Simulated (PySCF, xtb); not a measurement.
Ga(H)(OH)2(OH2) (GaH5O3), SMILES O.[OH][GaH][OH] (of its parts, which are bonded in the computed structure), neutral, multiplicity 1.

GFN2-xTB in xtb 6.7.1 at its own geometry gives an orbital gap of 6.95 eV and a dipole moment of 1.59 D.

The structure is a stationary point at PBE0-D3(BJ)/def2-SVP. The structure was generated by enumeration; whether it is a known compound was not checked. Other conformers were not sampled.

Q: What does PBE/def2-TZVP (PySCF) give? (Estimate from the structure and the level; the computed values follow.)

A: gap 5.94 eV (levels -6.55 and -0.61 eV), dipole 0.85 D.
